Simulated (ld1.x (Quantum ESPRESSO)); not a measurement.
**Building the ultrasoft potential for Hf (Z = 72) (PBE, fully relativistic).**

| Quantity | Value |
| --- | --- |
| Element | Hf |
| Generator | ld1.x (Quantum ESPRESSO) 7.5 |
| Type | ultrasoft |
| Functional | PBE |
| Relativity | fully relativistic |
| Frozen core | [Xe] 4f14 |
| Valence charge | 4 |
| Reference configuration | 5d2 6s1.75 6p0.25 |
| Partial waves | 6s (bound): rcut 2.60, rcutus 3.20 bohr; 6s channel at 3.7 Ry: rcut 2.60, rcutus 3.20 bohr; 6p (bound): rcut 3.20, rcutus 4.45 bohr; 6p channel at 2.2 Ry: rcut 3.20, rcutus 4.45 bohr; 5d (bound): rcut 2.80, rcutus 3.15 bohr; 5d channel at 0.75 Ry: rcut 2.80, rcutus 3.15 bohr |
| Local potential | all-electron potential smoothed inside 3.45 bohr (lloc = -1) |
| Core correction | none |
| Augmentation charge | built from norm-conserving waves at rcut, not smoothed further |

Open shells are filled in proportion to 2j + 1 (rel_dist='average').

All-electron outer shells of the reference configuration (PBE, scalar-relativistic, ld1.x):

```
shell  level (eV)  outermost node (bohr)  outermost maximum (bohr)
   5p      -35.95                   0.60                      1.16
   4f      -17.21                      –                      0.45
   6s       -5.35                   1.37                      2.89
   5d       -3.00                   0.67                      1.69
   6p       -1.58                   1.66                      4.00
```

Question: Does the generator finish with these settings?

Answer: Yes, a potential is produced and its reference levels are reproduced.

Question: Is the overlap operator S = 1 + Σ q|β⟩⟨β| positive definite (Bessel basis up to 400 Ry)?

Answer: Yes: its lowest eigenvalue is 0.06 (s channel).

Test run stopped at test 2 of 7 (negative rho), 1 before it not solved.

A Bessel basis up to 400 Ry misses an occupied level by 0.19 Ry, so cutoffs and ghosts were not judged.

The run behind this needed 2.6 s of wall time on one thread (processor not recorded).
